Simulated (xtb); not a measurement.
xtb input:

```bash
xtb mol.xyz --gfn 2 --ohess tight --chrg -1 --uhf 0
```
mol.xyz:
```
15

C      2.22047435     0.34205708    -0.42204042
C      1.06064890    -0.45772541     0.10605310
C     -0.29720806     0.25186562    -0.14746227
C     -1.51453467    -0.53410747     0.30503451
O     -1.41019208    -1.60662994     0.79358337
C     -2.79676749     0.16541374     0.04135489
H      2.27495867     1.33163620     0.17495224
H      2.17065031     0.52622075    -1.44053107
H      3.16924595    -0.19663578    -0.16570324
H      1.03021204    -1.42127705    -0.43573521
H      1.15273565    -0.72283659     1.12637885
H     -0.34258947     0.48996431    -1.26314863
H     -0.25659918     1.19462832     0.36974676
H     -2.89559968     1.08252825     0.65141369
H     -3.64585417    -0.47703579     0.40441007
```

Predict the final energy.

-19.52081 Eh (GFN2-xTB).
